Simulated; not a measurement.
Isolated molecules relaxed with PBE0-D4/def2-TZVP; ΔE leaves out vibrations. CCSD(T)/CBS adds triple-zeta CCSD(T) − MP2 to the extrapolated MP2 energy (def2 sets, frozen cores). This one scheme is used for every species. DFT in def2-TZVPP. One conformer a species, not always the lowest.

Reaction (ligand exchange at the Si–C bond): `C=C[SiH](O)O` + `O[Si](O)(F)F` → `O[SiH](O)O[Si](O)(F)F` + `C=C`

CCSD(T)/CBS gives -136.4 kJ/mol.

**Question.** Another level gave -135.1 kJ/mol. Which?
A. ωB97M-V/def2-TZVPP
B. PBE/def2-TZVPP
C. HF/def2-TZVPP
D. PBE0/def2-TZVPP

**Answer.** A. ωB97M-V -135.1, HF/def2-TZVPP -151.0, PBE -119.5, PBE0 -126.0 kJ/mol.

Largest T1 diagnostic among the species: 0.012.

The D4 term adds −4.4 kJ/mol with B3LYP and −2.7 kJ/mol with PBE0; it sums over pairs of atoms, weighted by their polarisabilities, and B3LYP, whose exchange is more repulsive, gets the larger term. In def2-TZVPP, CCSD(T) changes the Hartree–Fock value by +14.7 kJ/mol (the triples alone add +2.4 kJ/mol) and MP2 changes it by +16.3 kJ/mol.

B3LYP here is the variant with VWN-RPA as its local correlation; programs differ in this.

CCSD(T)/CBS has its own doubt, a few kJ/mol and more with outer-core shells, so smaller differences from it don't rank the levels.

Wall times of runs on species here (6 to 12 atoms): PBE0-D4/def2-TZVPP single point (4 runs), 0.5 to 3.8 s each on 2 to 4 threads, plus one NVIDIA H100 GPU for one of the runs; PBE0-D4/def2-TZVP vibrational analysis (3 runs), 12 s to 2.1 min each on 2 to 4 threads. They ran on AMD EPYC 7R13 or Arm Neoverse V2 (where recorded). Some hosts and some GPUs were shared, and the program was a development build.
